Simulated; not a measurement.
Q: Species: At52+. Configuration: [Ar] 3d10 4s2 4p3. Calculated with a radial shooting solver on a logarithmic mesh with Libxc functionals: Dirac Kohn-Sham, exchange-only PBE, spin-unpolarised, spherical densities, finite nucleus; open shells fill j = l - 1/2 first; Fermi nuclear charge, rms radius 5.5391 fm. Some entries of the table are withheld. Estimate them.

| orbital | occ. | eigenvalue (eV) | <1/r> (bohr^-1) | <r> (bohr) |
|---|---|---|---|---|
| 1s1/2 | 2 | -98528.48 | 107.1 | 0.01529 |
| 2s1/2 | 2 | -20156.52 | (1) | 0.06350 |
| 2p1/2 | 2 | (2) | 26.67 | 0.05188 |
| 2p3/2 | 4 | (3) | 20.84 | 0.06113 |
| 3s1/2 | 2 | -6925.135 | 9.953 | 0.1627 |
| 3p1/2 | 2 | -6639.356 | 9.863 | 0.1532 |
| 3p3/2 | 4 | -6028.581 | 8.337 | 0.1690 |
| 3d3/2 | 4 | -5574.164 | 8.219 | 0.1460 |
| 3d5/2 | 6 | -5443.815 | 7.888 | 0.1507 |
| 4s1/2 | 2 | -3342.962 | 4.813 | 0.3242 |
| 4p1/2 | 2 | -3217.653 | 4.741 | 0.3191 |
| 4p3/2 | 1 | -3011.118 | 4.213 | 0.3416 |
| 4d3/2 | 0 | -2817.966 | 4.101 | 0.3272 |
| 4d5/2 | 0 | -2773.671 | 3.987 | 0.3334 |
| 5s1/2 | 0 | -1967.443 | 2.823 | (4) |

A: 
(1) 2s1/2 <1/r> (bohr^-1): 26.71
(2) 2p1/2 eigenvalue (eV): -19511.47
(3) 2p3/2 eigenvalue (eV): -16903.91
(4) 5s1/2 <r> (bohr): 0.5446

Run time: the calculation behind this took 0.09 s of wall time on one thread (processor not recorded).
